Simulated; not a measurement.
The numbers below are computed, except where a source is named.
Species: Pa III. Configuration: [Rn] 5f2 6d1. Code: a radial shooting solver on a logarithmic mesh with Libxc functionals. Model: scalar-relativistic Kohn-Sham, RPBE, spin-polarised, spherical densities, finite nucleus; open shells are filled with parallel spins first (spin-orbit coupling, left out, can overturn this in heavy ions); Fermi nuclear charge, rms radius 5.6995 fm.

Local quantities along the radius. ELF = 1/(1 + alpha^2) is the electron localisation function; alpha = (tau - tau_W)/tau_unif compares the Pauli kinetic energy density with that of the uniform gas (summed over spins); r v_xc is r times the local exchange-correlation potential of spin up (hartree bohr); -r V(r) is the screened charge that the Kohn-Sham potential of spin up presents (atomic units); 4 pi r^2 rho is in e/bohr. tau is taken from the large components.

r (bohr),ELF,alpha,r v_xc,-r V(r),4 pi r^2 rho
0.001391,0.999,0.02487,-0.1951,90.16,31.77
0.001619,0.999,0.02722,-0.2108,90.01,38.25
0.0019,0.999,0.03036,-0.2295,89.83,46.14
0.002211,0.999,0.03418,-0.2494,89.62,54.67
0.002575,0.998,0.03911,-0.2712,89.39,64.17
0.002997,0.998,0.04559,-0.2949,89.12,74.47
0.003517,0.997,0.05481,-0.3214,88.79,85.92
0.004095,0.996,0.06690,-0.3479,88.42,96.93
0.004767,0.993,0.08386,-0.3750,88.01,107.5
0.005594,0.988,0.1098,-0.4035,87.51,117.4
0.006512,0.979,0.1467,-0.4296,86.96,124.8
0.007581,0.961,0.2026,-0.4537,86.34,129.5
0.008897,0.920,0.2947,-0.4757,85.60,131.0
0.01036,0.843,0.4316,-0.4925,84.79,129.1
0.01206,0.711,0.6370,-0.5048,83.88,124.8
0.01415,0.535,0.9318,-0.5135,82.80,119.3
0.01647,0.398,1.230,-0.5212,81.63,115.6
0.01918,0.337,1.402,-0.5378,80.33,116.1
0.0225,0.364,1.323,-0.5809,78.81,123.2
0.0262,0.467,1.069,-0.6493,77.22,136.5
0.0305,0.603,0.8118,-0.7296,75.45,153.7
0.03579,0.710,0.6394,-0.8077,73.39,170.1
0.04167,0.744,0.5863,-0.8640,71.22,178.0
0.04851,0.704,0.6491,-0.8956,68.84,174.6
0.05692,0.569,0.8697,-0.9006,66.12,160.7
0.06627,0.412,1.195,-0.8913,63.31,146.3
0.07714,0.350,1.362,-0.9098,60.31,140.8
0.08981,0.432,1.147,-1.002,57.17,149.0
0.1054,0.601,0.8141,-1.134,53.68,164.8
0.1227,0.700,0.6543,-1.224,50.20,170.9
0.1428,0.675,0.6937,-1.244,46.57,157.4
0.1676,0.490,1.020,-1.190,42.63,128.5
0.1951,0.315,1.475,-1.125,38.81,106.8
0.2272,0.358,1.339,-1.208,35.05,105.3
0.2666,0.581,0.8500,-1.389,31.16,117.8
0.3103,0.708,0.6421,-1.503,27.54,121.6
0.3613,0.692,0.6670,-1.501,24.13,105.2
0.424,0.526,0.9485,-1.380,20.82,75.10
0.4936,0.337,1.402,-1.233,17.96,51.76
0.5746,0.349,1.367,-1.216,15.43,41.17
0.6743,0.557,0.8917,-1.324,13.09,37.68
0.785,0.655,0.7257,-1.366,11.07,33.17
0.9139,0.578,0.8538,-1.316,9.256,25.62
1.072,0.415,1.187,-1.212,7.612,17.79
1.248,0.359,1.337,-1.155,6.341,12.99
1.453,0.458,1.087,-1.171,5.352,10.33
1.706,0.606,0.8069,-1.185,4.537,8.160
1.986,0.639,0.7522,-1.146,3.932,5.908
2.312,0.543,0.9180,-1.044,3.462,3.698
2.691,0.348,1.369,-0.8837,3.089,1.991
3.158,0.156,2.325,-0.6951,2.784,0.9047
3.676,0.063,3.871,-0.5542,2.591,0.3885
4.28,0.025,6.201,-0.4928,2.507,0.1557
5.022,0.009,10.28,-0.5360,2.540,0.05474
5.847,0.003,18.84,-0.4449,2.446,0.01710
6.807,0.001,42.38,-0.2914,2.292,0.004090
7.988,0.000,128.7,-0.1653,2.165,0.0006343

On this mesh the ELF has minima near r = 0.019, 0.077, 0.20, 0.49, 1.2 bohr, which separate the shells, and maxima near 0.042 (0.74), 0.12 (0.70), 0.31 (0.71), 0.78 (0.66), 2.0 (0.64).

Time and hardware: the run behind this needed 0.36 s of wall time on one thread (processor not recorded).
